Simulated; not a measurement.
Input file:

```yaml
crystal:
  periodic: [false, false, false]
  atoms:
    - { symbol: W, position_ang: [-0.145541, 0.015059, -0.155024] }
    - { symbol: F, position_ang: [-0.063237, -0.076965, 1.690899] }
    - { symbol: F, position_ang: [1.695192, -0.030816, -0.214191] }
    - { symbol: F, position_ang: [-0.053343, 1.857341, 0.019375] }
    - { symbol: F, position_ang: [-1.980682, 0.174633, -0.036817] }
    - { symbol: Cl, position_ang: [-0.331832, -2.244458, -0.296951] }
    - { symbol: Cl, position_ang: [-0.21692, 0.24663, -2.415926] }
    - { symbol: H, position_ang: [1.830541, -1.487488, 1.413148] }
    - { symbol: H, position_ang: [1.562523, -1.401836, 2.072687] }
basis:
  gaussian: { orbitals: def2-SVP }
hamiltonian:
  xc: pbe0
relax:
  f_tol: 0.03
  max_steps: 50
```

Command:

```bash
$ dft run input.yaml --threads 4 --pin off --max-ram 5120MiB --backend cpu --events-out ev --progress --plain --runs-dir out
```

Hardware: 4 threads of Arm Neoverse V2 (shared host).

Q: Roughly how long does this run take, and how much memory?

A: 100 s, with a peak of 0.39 GiB, for 34 ionic steps.
